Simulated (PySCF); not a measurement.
Job file and geometry (Å, from GFN2-xTB) of an NMR shielding run on `C(#C)[Si@@H](F)[Se]CCC=C`, C$_{6}$H$_{9}$FSeSi, GIAO PBE0/pcSseg-1 NMR shielding, non-relativistic, gas phase in PySCF; density fitting, a coarse starting grid and PySCF grid level 2 are the driver's defaults:

```
$ OMP_NUM_THREADS=1 python probes_run.py task.json out

{"job": {"kind": "nmr", "xc": "PBE0", "basis": "pcSseg-1"}, "charge": 0, "multiplicity": 1}
C      2.566773     1.161895    -1.180717
C      2.592264     0.145928    -0.538200
Si     2.569565    -1.408912     0.462120
F      3.935839    -1.460270     1.300779
Se     0.908077    -1.457625     2.009624
C     -0.607743    -1.055505     0.799208
C     -0.778708     0.439588     0.563855
C     -1.879766     0.684085    -0.419103
C     -3.006660     1.308534    -0.134575
H      2.560356     2.050726    -1.744299
H      2.584114    -2.580428    -0.400569
H     -0.431126    -1.590958    -0.134769
H     -1.492366    -1.473300     1.281921
H      0.155853     0.851762     0.172322
H     -1.003075     0.932570     1.511580
H     -1.703446     0.294900    -1.414085
H     -3.776902     1.462622    -0.870816
H     -3.201807     1.700705     0.850149
```

Question: What does the program print?

Answer: 
```
coarse grid: 72376 points
cycle   1  E = -3023.7511963834  dE = -6.751e-02  |g| = 9.231e-01  |ddm| = 4.089e+00
cycle   2  E = -3023.7004506873  dE =  5.075e-02  |g| = 9.768e-01  |ddm| = 1.278e+00
cycle   3  E = -3023.8444567487  dE = -1.440e-01  |g| = 2.219e-01  |ddm| = 8.345e-01
cycle   4  E = -3023.8511545823  dE = -6.698e-03  |g| = 4.712e-02  |ddm| = 1.652e-01
cycle   5  E = -3023.8515608788  dE = -4.063e-04  |g| = 1.144e-02  |ddm| = 5.323e-02
cycle   6  E = -3023.8515917025  dE = -3.082e-05  |g| = 5.732e-03  |ddm| = 1.685e-02
cycle   7  E = -3023.8515995325  dE = -7.830e-06  |g| = 1.685e-03  |ddm| = 4.824e-03
final grid: 152200 points
cycle   8  E = -3023.8515100951  dE =  2.351e-06  |g| = 3.521e-03  |ddm| = 4.006e-03
cycle   9  E = -3023.8514970011  dE =  1.309e-05  |g| = 7.991e-03  |ddm| = 7.469e-03
cycle  10  E = -3023.8515132150  dE = -1.621e-05  |g| = 3.278e-04  |ddm| = 5.166e-03
cycle  11  E = -3023.8515132454  dE = -3.040e-08  |g| = 5.631e-05  |ddm| = 4.053e-04
cycle  12  E = -3023.8515132459  dE = -4.538e-10  |g| = 1.058e-05  |ddm| = 4.045e-05
converged SCF energy = -3023.8515132459

GIAO shielding tensors (ppm)
atom      isotropic    diamagn.    paramagn.     s11        s22        s33       span
  0 C       81.173     258.966    -177.793      0.625      6.614    236.281    235.656
  1 C       96.158     262.678    -166.519     -3.585      4.510    287.550    291.135
  2 Si     354.724     875.310    -520.586    304.114    352.427    407.632    103.518
  3 F      357.512     459.938    -102.425    335.520    362.386    374.631     39.110
  4 Se    1902.614    3001.834   -1099.220   1579.658   1754.586   2373.598    793.941
  5 C      160.272     251.071     -90.799    134.829    163.522    182.466     47.637
  6 C      143.255     250.172    -106.917    119.612    137.261    172.891     53.279
  7 C       40.788     257.682    -216.895    -82.222     50.433    154.153    236.375
  8 C       63.663     253.248    -189.585    -48.473     82.435    157.027    205.500
  9 H       29.433      32.571      -3.138     24.260     25.225     38.813     14.553
 10 H       25.748      27.444      -1.696     22.207     23.353     31.685      9.478
 11 H       29.305      33.838      -4.533     23.380     28.788     35.746     12.366
 12 H       29.529      31.803      -2.274     22.679     29.081     36.829     14.150
 13 H       28.262      35.289      -7.027     21.815     29.130     33.841     12.026
 14 H       29.425      34.303      -4.877     25.201     29.207     33.867      8.666
 15 H       25.754      33.552      -7.798     22.699     24.807     29.757      7.057
 16 H       26.412      29.035      -2.623     23.388     25.195     30.654      7.266
 17 H       26.242      31.473      -5.231     22.535     25.356     30.834      8.300
```

Relativistic effects, spin–orbit coupling among them, are left out; they matter for Se and for the light atoms bonded to it.

Size and cost of the density-fitted run: 229 basis functions, 83 s wall time on 1 thread of an Arm Neoverse N1, shared host; peak memory 0.96 GiB.
